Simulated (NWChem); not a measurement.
Species: BH$_{4}$OCl; SMILES of its parts BCl.O

```xyz
7

B      0.8292    -0.4397     0.0000
H      1.4144    -0.6451    -1.0391
H      1.4144    -0.6451     1.0391
Cl    -0.1418     1.1276     0.0000
O     -0.3435    -1.6020     0.0000
H     -0.9079    -1.4319    -0.7711
H     -0.9079    -1.4319     0.7711
```
Atoms are numbered in this order, from 1.

Computed with NWChem. Structure relaxed at the PBE0/def2-SVP level. Total energies of different functionals are on different scales.

```
level                                             energy (Ha)  highest occupied level (eV)  orbital gap (eV)  dipole (D)  relative time
------------------------------------------------  -----------  ---------------------------  ----------------  ----------  -------------
B3LYP/def2-SVP                                      -562.5066                        -7.12              6.84        4.49              1
PBE/def2-SVP                                        -562.1656                        -5.99              5.12        4.48              1
revPBE/def2-SVP                                     -562.3661                        -5.97              5.17        4.48              1
OLYP/def2-SVP                                       -562.4626                        -5.90              4.97        4.46              1
B3PW91/def2-SVP                                     -562.4152                        -7.19              7.20        4.55              1
LC-BLYP (range parameter 0.33 per bohr)/def2-SVP    -562.0003                        -9.62             11.45        4.56              4
TPSS/def2-SVP                                       -562.5280                        -6.20              5.59        4.53              1
PBE0/def2-SVP                                       -562.2183                        -7.42              7.53        4.55              1
```

Times are rough ratios from one shared machine.
